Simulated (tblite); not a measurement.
Compound: C5H10Cl2OSi.
Z-matrix (Å and degrees, GFN2-xTB geometry), rows numbered from 1:
```
C 
C   1  1.4984
O   2  1.2119  1  122.21
C   2  1.4974  1  117.18  3   179.32
C   4  1.5212  2  110.25  1   159.01
Si  5  1.9094  4  111.13  2    35.99
C   6  1.9491  5  100.87  4   152.96
Cl  7  1.7721  6  109.92  5    57.41
Cl  7  1.7726  6  110.63  5   -63.42
H   1  1.0866  2  110.59  3   -13.25
H   1  1.0894  2  108.61  3   106.04
H   1  1.0871  2  110.55  3  -135.84
H   4  1.0915  2  110.75  1    33.27
H   4  1.0948  2  105.74  1   -82.67
H   5  1.0906  4  109.16  2   -84.21
H   5  1.0881  4  109.61  2   159.20
H   6  1.4597  5  115.69  4   -99.64
H   6  1.4630  5  115.00  4    45.96
H   7  1.0880  6  114.35  5   176.80
```

Computed with GFN2-xTB (tblite): harmonic, unscaled wavenumbers at the GFN2-xTB geometry, gas phase. The method is semi-empirical: single wavenumbers can be off by several per cent or more. Modes of hydrogen on silicon can be 10 to 20 % off. One conformer, not necessarily the lowest.

Harmonic wavenumbers (cm⁻¹): 40.0, 47.9, 85.2, 97.9, 104.8, 117.3, 154.7, 218.7, 235.5, 300.3, 315.9, 413.9, 469.1, 481.1, 563.5, 616.6, 653.3, 658.3, 709.7, 754.2, 769.4, 800.5, 827.9, 845.5, 901.3, 983.0, 1000.7, 1079.8, 1107.0, 1121.9, 1171.5, 1189.4, 1197.2, 1265.2, 1317.6, 1366.2, 1430.4, 1441.7, 1449.1, 1470.4, 1729.4, 2272.5, 2303.6, 2939.8, 2966.3, 2977.6, 2991.6, 3015.6, 3020.3, 3041.5, 3059.3.

A = 1997, B = 464.3, C = 438.1 MHz; mass 183.988 u (most abundant isotopes); point group C1, symmetry number 1.

Zero-point energy?

½Σν̃ = 30046 cm⁻¹ = 359.43 kJ/mol.

Entropy at 200 K, 1 bar (ideal gas, RRHO, classical rotation)?

Translation 165.59, rotation 124.93, vibration 113.11: S = 403.6 J/(mol K).

And Cp and H(200 K) − H(0)?

Cp = 140.64 J/(mol K), of which vibrations give 107.38 (their classical limit is 51 R = 424.0); H(200 K) − H(0) = 18.40 kJ/mol without the zero-point energy, 11.75 from vibrations.

What must be added to the electronic energy to get the Gibbs energy at 200 K and 1 bar?

ZPE + [H(200 K) − H(0)] − T·S = 359.43 + 18.40 − 80.73 = 297.10 kJ/mol.

Which modes carry the vibrational entropy at 200 K?

40.0 cm⁻¹: 18.70; 47.9 cm⁻¹: 17.21; 85.2 cm⁻¹: 12.51; 97.9 cm⁻¹: 11.40; 104.8 cm⁻¹: 10.86; 117.3 cm⁻¹: 9.97 J/(mol K); the other 45 give 32.46 together.

Blend soft modes into free rotors: weight 1/[1 + (100 cm⁻¹/ν̃)⁴] for the oscillator and the rest for a rotor with moment μB/(μ + B), μ = h/(8π²ν), B = 10⁻⁴⁴ kg m². What vibrational entropy results?

103.22 J/(mol K) in place of 113.11, which changes −T·S at 200 K by +1.98 kJ/mol.

Hindered rotation and anharmonicity are outside this model. Other conformers, if any are populated, would add a mixing term that is left out. The structure is chiral; the term R ln 2 for an equal mix with its mirror image is left out.

The GFN2-xTB harmonic vibrations run behind this (19 atoms in its input) took 1.8 s of wall time on one thread of Arm Neoverse N1. The host was shared with other jobs, which can slow a run.
